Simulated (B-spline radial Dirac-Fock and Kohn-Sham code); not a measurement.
# Ionisation of each subshell: Rf⁸³⁺

System: Rf⁸³⁺ in the configuration [Ar] 3d3 (predicted ground configuration); nuclear rms radius 5.9532 fm (A = 267).

These are calculated numbers from a radial finite-basis atomic code; the model is Dirac-Fock energy differences between relaxed states, corrected for Breit and QED terms. Electron correlation is not included. Energies are counted from the vacuum level.

All terms are in eV, carry their sign (relaxation lowers the binding energy) and add up to the binding energy; ⟨r⟩ is the mean radius of the orbital in the initial state.

| subshell | −ε (Koopmans) | relaxation | Gaunt | retardation | QED | binding energy | ⟨r⟩ (bohr) |
| --- | --- | --- | --- | --- | --- | --- | --- |
| K | 165525.2 | -52.88 | -823.41 | 79.85 | -400.68 | 164328.0 | 0.011 |
| L1 | 38461.8 | -13.97 | -107.67 | 8.66 | -73.41 | 38275.4 | 0.046 |
| L2 | 37528.3 | -18.80 | -174.12 | 12.25 | -11.48 | 37336.2 | 0.036 |
| L3 | 30241.3 | -12.69 | -99.26 | 24.88 | -11.18 | 30143.1 | 0.048 |
| M1 | 14762.3 | -1.95 | -26.92 | 2.77 | -18.76 | 14717.5 | 0.117 |
| M2 | 14370.7 | -2.59 | -42.22 | 3.14 | -3.78 | 14325.3 | 0.108 |
| M3 | 12450.2 | -1.66 | -24.81 | 7.00 | -3.83 | 12426.9 | 0.126 |
| M4,5 | 11769.6 | -2.22 | -14.44 | 2.71 | 0.14 | 11755.8 | 0.113 |

For the deepest level, K (1s), the Breit terms make up -0.452 % of the binding energy, QED -0.244 % and orbital relaxation -0.032 %.

Spin-orbit splittings: 2p 7193.1 eV, 3p 1898.4 eV.

Going to the tabulated ground configuration of the next ion removes an electron from M4,5 (3d), computed at 11755.8 eV. NIST lists 11960 ± 190 eV as the ionisation energy of this species (theoretical), +204.20 eV from the computed value. Where a p, d or f shell is open in either ion the computed value averages over both j values and all terms, while the table refers to the lowest levels; that difference holds spin-orbit splitting (largest in heavy or highly charged ions), term energies where several electrons share open shells, and correlation, and it can reach 10 % or more.
